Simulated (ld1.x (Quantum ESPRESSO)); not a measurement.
Pseudopotential generation for Tc: PAW, PBE, scalar-relativistic.

* Element: technetium (Tc)
* Generator: ld1.x (Quantum ESPRESSO) 7.5
* Type: PAW
* Functional: PBE
* Relativity: scalar-relativistic
* Frozen core: [Kr]
* Valence charge: 7
* Reference configuration: 4d5 5s2 5p0
* Partial waves: 5s (bound): rcut 1.95, rcutus 2.65 bohr; 5s channel at 3.15 Ry: rcut 1.95, rcutus 2.65 bohr; 5p (bound, empty): rcut 2.85, rcutus 3.90 bohr; 5p channel at 1.45 Ry: rcut 2.85, rcutus 3.90 bohr; 4d (bound): rcut 1.65, rcutus 1.90 bohr; 4d channel at 1 Ry: rcut 1.65, rcutus 1.90 bohr
* Local potential: all-electron potential smoothed inside 1.45 bohr (lloc = -1)
* Core correction: a·sin(br)/r model core, default radius (ld1.x builds one for every PAW set, though the input has nlcc=.false.)
* Augmentation charge: PSQ, inside the norm-conserving radii

(1) Estimate the cutoffs (Ry, on a coarse ladder) from which the occupation-weighted sum of valence levels, in a spherical-Bessel basis at the reference potential, stays within 10 and 1 mRy of its value at 400 Ry.

(2) What does a ghost test show?

(3) Is the overlap operator S = 1 + Σ q|β⟩⟨β| positive definite (Bessel basis up to 400 Ry)?

(4) Which valence shell sets the plane-wave cutoff?

Answers

(1) 30 Ry and 45 Ry.

(2) Ghost states, extra bound levels that the all-electron valence spectrum of the same l lacks: s at -142.5 eV, p at -66.6 eV. A true bound ghost makes a file unfit for plane-wave use.

(3) Yes: its lowest eigenvalue is 0.25 (p channel).

(4) 4d: its level needs 30 Ry to come within 1 mRy, against 6 Ry for 5s.

Its largest configuration-test error is +4.2 meV (4d5 5s1 5p0). Test run stopped at test 2 of 7 (negative rho).

Run time: the run behind this took 2.9 s of wall time on one thread (processor not recorded).
